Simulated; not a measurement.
Species: Ra14+. Configuration: [Xe] 4f14 5d6.

Method: scalar-relativistic Kohn-Sham, LDA (Slater exchange, Perdew-Wang correlation), spin-polarised, spherical densities, finite nucleus; open shells are filled with parallel spins first (spin-orbit coupling, left out, can overturn this in heavy ions); Fermi nuclear charge, rms radius 5.7211 fm; computed with a radial shooting solver on a logarithmic mesh with Libxc functionals.

Energy parts (hartree):
| part | energy |
|---|---|
| total | -24890.2167 |
| kinetic | 28743.6207 |
| electron-nucleus | -61915.3285 |
| Hartree | 8695.8824 |
| exchange-correlation | -414.3913 |

Orbitals (lengths in bohr, moments of r in powers of bohr):
orbital  occ.  eigenvalue (hartree)      <r>
1s up       1             -3832.721  0.01457
1s down     1             -3832.720  0.01457
2s up       1             -712.0331  0.06124
2s down     1             -712.0042  0.06124
2p up       3             -602.0008  0.05641
2p down     3             -601.9756  0.05641
3s up       1             -183.4304   0.1580
3s down     1             -183.4143   0.1579
3p up       3             -152.5009   0.1611
3p down     3             -152.4840   0.1611
3d up       5             -123.7009   0.1463
3d down     5             -123.6777   0.1463
4s up       1             -51.71564   0.3438
4s down     1             -51.68627   0.3438
4p up       3             -41.57145   0.3683
4p down     3             -41.54175   0.3683
4d up       5             -30.71418   0.3833
4d down     5             -30.67962   0.3831
4f up       7             -18.97164   0.3849
4f down     7             -18.93343   0.3842
5s up       1             -17.53958   0.7166
5s down     1             -17.40230   0.7149
5p up       3             -14.36583   0.7948
5p down     3             -14.21240   0.7935
5d up       5             -10.78191   0.9060
5d down     1             -10.62220   0.9066

The highest occupied level is 5d down at -289.04 eV. The electron density at the nucleus is 4.826e+06 e/bohr^3 (large components only). For comparison, the ionisation energy in NIST's Atomic Spectra Database is 299 eV (theoretical). In exact Kohn-Sham theory the highest level is minus the ionisation energy, but local and semilocal functionals leave it too shallow, through self-interaction and a potential that decays too fast; potentials with the right tail come closer.

Timing: the calculation behind this needed 0.47 s of wall time on one thread (processor not recorded).
